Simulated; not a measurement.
Results of a calculation; reference values are marked as such.
Te4+, configuration [Kr] 4d10 5s2. Code: a radial shooting solver on a logarithmic mesh with Libxc functionals. Model: scalar-relativistic Kohn-Sham, r2SCAN, spin-polarised, spherical densities, finite nucleus; meta-GGA in the generalised Kohn-Sham scheme; Fermi nuclear charge, rms radius 4.7423 fm.

Radial electron density D(r) = 4 pi r^2 rho(r):

r (bohr),D(r) (e/bohr)
0.002241,7.107
0.002589,8.947
0.002966,11.06
0.003425,13.77
0.003924,16.81
0.004532,20.59
0.005192,24.73
0.005996,29.69
0.00687,34.87
0.007934,40.76
0.00909,46.52
0.0105,52.54
0.01203,57.79
0.01389,62.46
0.01591,65.63
0.01838,67.31
0.02122,67.14
0.02432,65.45
0.02808,62.66
0.03217,60.02
0.03716,58.50
0.04257,59.39
0.04916,63.45
0.05632,69.91
0.06505,77.94
0.07452,84.28
0.08607,87.02
0.09861,84.44
0.1139,77.00
0.1305,68.42
0.1507,62.01
0.1726,61.34
0.1994,65.94
0.2284,71.24
0.2638,71.98
0.3022,64.85
0.349,50.59
0.4031,35.29
0.4618,25.60
0.5333,22.67
0.611,24.57
0.7057,26.69
0.8085,25.63
0.9337,21.12
1.07,15.45
1.235,9.996
1.415,6.289
1.635,3.828
1.873,2.406
2.163,1.409
2.478,0.7620
2.862,0.3305
3.278,0.1201
3.786,0.03105
4.338,0.006394
5.01,0.0008352

D(r) has 4 maxima, at r = 0.0194, 0.0861, 0.249, 0.729 bohr, and minima at 0.0381, 0.163, 0.529 bohr, inside which lie 1.99, 11.14, 28.96 electrons.

Run time: the run behind this took 0.22 s on one thread (processor not recorded).
